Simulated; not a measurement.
An input meant for W(NH)2(OSiMe3)2 (C6H20N2O2Si2W) (charge 0, triplet; with a point charge).

```yaml
crystal:
  periodic: [false, false, false]
  atoms:
    - {symbol: W, position_ang: [1.287962, -0.296757, -0.656175]}
    - {symbol: N, position_ang: [1.463410, -1.069649, 0.936050]}
    - {symbol: H, position_ang: [2.015259, -1.594879, 1.619576]}
    - {symbol: N, position_ang: [2.772381, -0.469557, -1.600297]}
    - {symbol: H, position_ang: [3.719496, -0.716261, -1.888688]}
    - {symbol: O, position_ang: [0.945724, 1.552666, -0.361388]}
    - {symbol: Si, position_ang: [0.856256, 2.648336, 0.947165]}
    - {symbol: C, position_ang: [-0.376303, 1.958882, 2.194466]}
    - {symbol: C, position_ang: [0.282235, 4.288165, 0.224678]}
    - {symbol: D, position_ang: [2.580529, 2.776816, 1.695545]}
    - {symbol: H, position_ang: [-0.454871, 2.606169, 3.092433]}
    - {symbol: H, position_ang: [-0.055741, 0.947707, 2.520243]}
    - {symbol: H, position_ang: [-1.387627, 1.868679, 1.746485]}
    - {symbol: H, position_ang: [-0.712961, 4.181534, -0.253671]}
    - {symbol: H, position_ang: [0.202490, 5.065512, 1.012746]}
    - {symbol: H, position_ang: [0.993983, 4.649624, -0.545112]}
    - {symbol: H, position_ang: [2.911801, 1.784515, 2.066092]}
    - {symbol: H, position_ang: [3.314033, 3.121450, 0.938128]}
    - {symbol: H, position_ang: [2.604206, 3.487500, 2.547639]}
    - {symbol: O, position_ang: [-0.134285, -1.169207, -1.574311]}
    - {symbol: Si, position_ang: [-1.337675, -2.336242, -1.243123]}
    - {symbol: C, position_ang: [-2.334304, -1.725699, 0.235680]}
    - {symbol: C, position_ang: [-0.466047, -3.958300, -0.848705]}
    - {symbol: C, position_ang: [-2.393913, -2.464246, -2.794430]}
    - {symbol: H, position_ang: [-2.814622, -0.750140, 0.014707]}
    - {symbol: H, position_ang: [-1.668506, -1.590198, 1.113204]}
    - {symbol: H, position_ang: [-3.132500, -2.444085, 0.515901]}
    - {symbol: H, position_ang: [0.203571, -3.825648, 0.025873]}
    - {symbol: H, position_ang: [-1.191199, -4.763757, -0.610226]}
    - {symbol: H, position_ang: [0.152300, -4.292401, -1.706593]}
    - {symbol: H, position_ang: [-2.859471, -1.487211, -3.036961]}
    - {symbol: H, position_ang: [-1.779137, -2.774386, -3.663519]}
    - {symbol: H, position_ang: [-3.206474, -3.208934, -2.663414]}
basis:
  gaussian: {orbitals: def2-TZVP, fitting: {mean_field: def2-universal-jkfit}, point_charges: [{charge: 2.00, position_ang: [7.614, -0.425, -0.622]}]}
magnetization: {spin_polarized: true, initial_magnetization: 2}
hamiltonian: {xc: {name: B97}}
scf: {omitted_lower_state_checks: [starts]}
```

```sh
$ dft run in.yaml --threads 2 --pin off --events-out ev --progress --plain --max-ram 32768MiB --backend cuda --devices 0, --max-vram 18GiB
```

Shortened log:

```
Error: YAML parse error: error: line 13 column 16: `D` is not an element symbol (H … Og, case-exact)
11 |     - {symbol: C, position_ang: [-0.376303, 1.958882, 2.194466]}
12 |     - {symbol: C, position_ang: [0.282235, 4.288165, 0.224678]}
13 |     - {symbol: D, position_ang: [2.580529, 2.776816, 1.695545]}
14 |     - {symbol: H, position_ang: [-0.454871, 2.606169, 3.092433]}
15 |     - {symbol: H, position_ang: [-0.055741, 0.947707, 2.520243]}
```

In this input an element symbol is wrong. The program refused the input.

The calculation behind this (33 atoms in its input) lasted 0.05 s of wall time on one NVIDIA H100 GPU, with 2 threads of AMD EPYC 7R13. The host and GPU were shared with other jobs. The program was a development build.
